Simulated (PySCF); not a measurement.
# Electron correlation in Ra⁺ (radium, charge +1)

[Rn] 7p1, 2P determinant (an excited configuration). Computed with PySCF 2.14 in aug-cc-pwCVTZ-X2C (12s11p9d5f, 125 functions), with the spin-free X2C one-electron Hamiltonian (Gaussian nucleus). Frozen: [Xe] 4f14 5d10; 9 electrons correlated.

```tsv
level	correlation energy (mhartree)
CCSD	-157.15
(T)	-4.36
CCSD(T)	-161.51
```

Diagnostics: T1 = 0.013, D1 = 0.0544, largest double amplitude 0.028.

Spin-orbit coupling, absent here, splits the open shell strongly.

Cost of the coupled-cluster step: roughly 28 core-seconds, for 9 correlated electrons.

Iterations:

```
CC2 = 0
CCSD nocc = (np.int64(5), np.int64(4)), nmo = (86, 86)
frozen orbitals [[0, 1, 2, 3, 4, 5, 6, 7, 8, 9, 10, 11, 12, 13, 14, 15, 16, 17, 18, 19, 20, 21, 22, 23, 24, 25, 26, 27, 28, 29, 30, 31, 32, 33, 34, 35, 36, 37, 38], [0, 1, 2, 3, 4, 5, 6, 7, 8, 9, 10, 11, 12, 13, 14, 15, 16, 17, 18, 19, 20, 21, 22, 23, 24, 25, 26, 27, 28, 29, 30, 31, 32, 33, 34, 35, 36, 37, 38]]
max_cycle = 100
direct = 0
conv_tol = 1e-08
conv_tol_normt = 1e-06
diis_space = 8
diis_start_cycle = 0
Init t2, MP2 energy = -0.142920155556194
Init E_corr(UCCSD) = -0.142920155587861
cycle = 1  E_corr(UCCSD) = -0.153939907089848  dE = -0.0110197515  norm(t1,t2) = 0.039895
cycle = 2  E_corr(UCCSD) = -0.156353557188611  dE = -0.0024136501  norm(t1,t2) = 0.0148529
cycle = 3  E_corr(UCCSD) = -0.157326955355274  dE = -0.000973398167  norm(t1,t2) = 0.00744627
cycle = 4  E_corr(UCCSD) = -0.157177896579496  dE = 0.000149058776  norm(t1,t2) = 0.0010436
cycle = 5  E_corr(UCCSD) = -0.157151787687358  dE = 2.61088921e-05  norm(t1,t2) = 0.000176693
cycle = 6  E_corr(UCCSD) = -0.157154272279159  dE = -2.4845918e-06  norm(t1,t2) = 2.99295e-05
cycle = 7  E_corr(UCCSD) = -0.157154274496154  dE = -2.21699514e-09  norm(t1,t2) = 9.82407e-06
cycle = 8  E_corr(UCCSD) = -0.157154283600289  dE = -9.10413497e-09  norm(t1,t2) = 2.93692e-05
cycle = 9  E_corr(UCCSD) = -0.157154262549321  dE = 2.10509681e-08  norm(t1,t2) = 2.40211e-06
cycle = 10  E_corr(UCCSD) = -0.157154268357391  dE = -5.80807064e-09  norm(t1,t2) = 4.13187e-07
UCCSD converged
E(UCCSD) = -24971.62214579183  E_corr = -0.1571542683573912
UCCSD(T) correction = -0.00436122178745688
```
